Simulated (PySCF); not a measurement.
A series of related molecules.

All values: PBE0/pcSseg-1 (PySCF) at GFN2-xTB geometries, gas phase, one conformer each.

(1) Rank by HOMO energy, lowest first.
A. `[SiH2](Cl)[C@H](CC)OC(OC)=O`
B. `C=C[C@H]([SiH3])OC(=O)OC`
C. `CC[C@H](C[SiH3])OC(=O)OC`
D. `CC[Si@H]([SiH3])OC(=O)OC`
E. `CC[C@H]1OC(=O)OC[SiH2]1`
F. `C/C=C(/[SiH3])OC(=O)OC`

(2) Rank by LUMO energy, highest first.
A. `COC(=O)O[C@H]([SiH3])C[SiH3]`
B. `C[C@@H]1COC(=O)O[C@@H]1[SiH3]`
C. `CC[C@H]1OC(=O)OC[SiH2]1`
D. `C=C[C@H]([SiH3])OC(=O)OC`
E. `CC[C@H](C[SiH3])OC(=O)OC`
F. `CC[C@H]([SiH3])OC(=O)OC`

(3) Rank by the highest IAO charge on any atom, lowest value first.
A. `CC[Si@H]([SiH3])OC(=O)OC`
B. `C([C@H]1OC(OC[SiH2]1)=O)C`
C. `C(O[C@H]([SiH2]Cl)CC)(OC)=O`
D. `C(=O)(OC)O[C@@H]([SiH3])CC`

Results:

(1) C (-8.40 eV), D (-8.17 eV), A (-8.04 eV), E (-7.84 eV), B (-7.37 eV), F (-7.13 eV).

(2) E (1.03 eV), F (0.73 eV), A (0.53 eV), B (0.26 eV), C (0.01 eV), D (-0.22 eV).

(3) D (+0.659 e), B (+0.724 e), C (+0.791 e), A (+0.835 e).

All values together:

| SMILES | change | formula | μ (D) | HOMO (eV) | LUMO (eV) | lowest IAO charge (e) | highest IAO charge (e) | lowest Hirshfeld charge (e) | highest Hirshfeld charge (e) |
| --- | --- | --- | --- | --- | --- | --- | --- | --- | --- |
| CC[C@H]([SiH3])OC(=O)OC | parent | C5H12O3Si | 0.58 | -7.97 | 0.73 | -0.516 (O) | +0.659 (C) | -0.272 (O) | +0.306 (Si) |
| CC[C@H](OC(=O)OC)[SiH2]Cl | H on Si replaced by Cl | C5H11ClO3Si | 1.37 | -8.04 | 0.45 | -0.519 (O) | +0.791 (Si) | -0.271 (O) | +0.336 (Si) |
| COC[C@@H]([SiH3])OC(=O)OC | O inserted into a C-C bond | C5H12O4Si | 2.25 | -7.81 | 1.08 | -0.511 (O) | +0.662 (C) | -0.274 (O) | +0.283 (Si) |
| CC[C@H](C[SiH3])OC(=O)OC | CH2 inserted into a C-Si bond | C6H14O3Si | 0.81 | -8.40 | 1.03 | -0.540 (C) | +0.660 (C) | -0.265 (O) | +0.299 (Si) |
| C/C=C(/[SiH3])OC(=O)OC | C-C bond made double | C5H10O3Si | 2.00 | -7.13 | -0.08 | -0.494 (O) | +0.673 (C) | -0.216 (O) | +0.277 (C) |
| COC(=O)O[C@@H]([SiH3])CC=O | CH2 replaced by C=O | C5H10O4Si | 2.84 | -7.94 | -1.20 | -0.519 (O) | +0.662 (C) | -0.273 (O) | +0.280 (Si) |
| C=C[C@H]([SiH3])OC(=O)OC | C-C bond made double | C5H10O3Si | 0.28 | -7.37 | -0.22 | -0.516 (O) | +0.660 (C) | -0.271 (O) | +0.306 (Si) |
| C[C@@H]1COC(=O)O[C@@H]1[SiH3] | ring closed by a new C-C bond | C5H10O3Si | 6.47 | -8.05 | 0.26 | -0.473 (O) | +0.654 (C) | -0.302 (O) | +0.310 (Si) |
| CC[C@H]1OC(=O)OC[SiH2]1 | ring closed by a new C-Si bond | C5H10O3Si | 5.26 | -7.84 | 0.01 | -0.453 (O) | +0.724 (Si) | -0.283 (O) | +0.343 (Si) |
| COC(=O)O[C@H]([SiH3])[SiH2]C | C replaced by Si | C4H12O3Si2 | 0.81 | -7.94 | 0.60 | -0.717 (C) | +0.777 (Si) | -0.274 (O) | +0.342 (Si) |
| COC(=O)O[C@H]([SiH3])C[SiH3] | C replaced by Si | C4H12O3Si2 | 0.37 | -7.94 | 0.53 | -0.536 (C) | +0.659 (C) | -0.272 (O) | +0.310 (Si) |
| CC[Si@H]([SiH3])OC(=O)OC | C replaced by Si | C4H12O3Si2 | 1.05 | -8.17 | -0.21 | -0.556 (O) | +0.835 (Si) | -0.251 (O) | +0.346 (Si) |

Conformers: `[CH3:1][CH2:2][C@H:3]([SiH3:4])[O:5][C:6](=[O:7])[O:8][CH3:9]` with C1–C2–C3–Si4 -176°, C2–C3–O5–C6 -149°, C3–O5–C6–O7 -1°, O5–C6–O8–C9 180°; `[CH3:1][CH2:2][C@H:3]([O:4][C:5](=[O:6])[O:7][CH3:8])[SiH2:9][Cl:10]` with C1–C2–C3–O4 -65°, C2–C3–O4–C5 155°, C3–O4–C5–O6 2°, O4–C5–O7–C8 180°, C2–C3–Si9–Cl10 57°; `[CH3:1][O:2][CH2:3][C@@H:4]([SiH3:5])[O:6][C:7](=[O:8])[O:9][CH3:10]` with C1–O2–C3–C4 -169°, O2–C3–C4–Si5 27°, C3–C4–O6–C7 144°, C4–O6–C7–O8 0°, O6–C7–O9–C10 180°; `[CH3:1][CH2:2][C@H:3]([CH2:4][SiH3:5])[O:6][C:7](=[O:8])[O:9][CH3:10]` with C1–C2–C3–C4 -176°, C2–C3–C4–Si5 -173°, C2–C3–O6–C7 -130°, C3–O6–C7–O8 -2°, O6–C7–O9–C10 180°; `[CH3:1]/[CH:2]=[C:3](/[SiH3:4])[O:5][C:6](=[O:7])[O:8][CH3:9]` with C2–C3–O5–C6 174°, C3–O5–C6–O7 -1°, O5–C6–O8–C9 179°; `[CH3:1][O:2][C:3](=[O:4])[O:5][C@@H:6]([SiH3:7])[CH2:8][CH:9]=[O:10]` with C1–O2–C3–O4 -2°, O2–C3–O5–C6 -179°, C3–O5–C6–Si7 159°, O5–C6–C8–C9 -160°, C6–C8–C9–O10 17°; `[CH2:1]=[CH:2][C@H:3]([SiH3:4])[O:5][C:6](=[O:7])[O:8][CH3:9]` with C1–C2–C3–Si4 -89°, C2–C3–O5–C6 -155°, C3–O5–C6–O7 -2°, O5–C6–O8–C9 -179°; `[CH3:1][C@@H:2]1[CH2:3][O:4][C:5](=[O:6])[O:7][C@@H:8]1[SiH3:9]` with C1–C2–C3–O4 -175°, C2–C3–O4–C5 24°, C3–O4–C5–O6 -178°, O4–C5–O7–C8 4°; `[CH3:1][CH2:2][C@H:3]1[O:4][C:5](=[O:6])[O:7][CH2:8][SiH2:9]1` with C1–C2–C3–O4 59°, C2–C3–O4–C5 63°, C3–O4–C5–O6 -137°, O4–C5–O7–C8 25°, C5–O7–C8–Si9 -58°; `[CH3:1][O:2][C:3](=[O:4])[O:5][C@H:6]([SiH3:7])[SiH2:8][CH3:9]` with C1–O2–C3–O4 -1°, O2–C3–O5–C6 -178°, C3–O5–C6–Si7 -99°, O5–C6–Si8–C9 63°; `[CH3:1][O:2][C:3](=[O:4])[O:5][C@H:6]([SiH3:7])[CH2:8][SiH3:9]` with C1–O2–C3–O4 -2°, O2–C3–O5–C6 -178°, C3–O5–C6–Si7 -108°, O5–C6–C8–Si9 -48°; `[CH3:1][CH2:2][Si@H:3]([SiH3:4])[O:5][C:6](=[O:7])[O:8][CH3:9]` with C1–C2–Si3–Si4 -69°, C2–Si3–O5–C6 155°, Si3–O5–C6–O7 -5°, O5–C6–O8–C9 179°.

Question: Give the shifts from the parent, `CC[C@H]([SiH3])OC(=O)OC`.

Answer: 
```json
{"SMILES": "CC[C@H](OC(=O)OC)[SiH2]Cl", "change in μ (D)": "+0.79", "change in HOMO (eV)": "-0.07", "change in LUMO (eV)": "-0.28"}
{"SMILES": "COC[C@@H]([SiH3])OC(=O)OC", "change in μ (D)": "+1.67", "change in HOMO (eV)": "+0.16", "change in LUMO (eV)": "+0.35"}
{"SMILES": "CC[C@H](C[SiH3])OC(=O)OC", "change in μ (D)": "+0.23", "change in HOMO (eV)": "-0.43", "change in LUMO (eV)": "+0.30"}
{"SMILES": "C/C=C(/[SiH3])OC(=O)OC", "change in μ (D)": "+1.42", "change in HOMO (eV)": "+0.84", "change in LUMO (eV)": "-0.81"}
{"SMILES": "COC(=O)O[C@@H]([SiH3])CC=O", "change in μ (D)": "+2.26", "change in HOMO (eV)": "+0.03", "change in LUMO (eV)": "-1.93"}
{"SMILES": "C=C[C@H]([SiH3])OC(=O)OC", "change in μ (D)": "-0.30", "change in HOMO (eV)": "+0.60", "change in LUMO (eV)": "-0.95"}
{"SMILES": "C[C@@H]1COC(=O)O[C@@H]1[SiH3]", "change in μ (D)": "+5.89", "change in HOMO (eV)": "-0.08", "change in LUMO (eV)": "-0.47"}
{"SMILES": "CC[C@H]1OC(=O)OC[SiH2]1", "change in μ (D)": "+4.68", "change in HOMO (eV)": "+0.13", "change in LUMO (eV)": "-0.72"}
{"SMILES": "COC(=O)O[C@H]([SiH3])[SiH2]C", "change in μ (D)": "+0.23", "change in HOMO (eV)": "+0.03", "change in LUMO (eV)": "-0.13"}
{"SMILES": "COC(=O)O[C@H]([SiH3])C[SiH3]", "change in μ (D)": "-0.21", "change in HOMO (eV)": "+0.03", "change in LUMO (eV)": "-0.20"}
{"SMILES": "CC[Si@H]([SiH3])OC(=O)OC", "change in μ (D)": "+0.47", "change in HOMO (eV)": "-0.20", "change in LUMO (eV)": "-0.94"}
```

Timing: 12 timed runs behind this (PBE0/pcSseg-1 NMR shielding; inputs of 19 to 24 atoms) took 59 s to 2.8 min of wall time each (median 80 s), on one thread of AMD EPYC or Intel Xeon Platinum 8488C. The hosts were shared, so the times are rough.
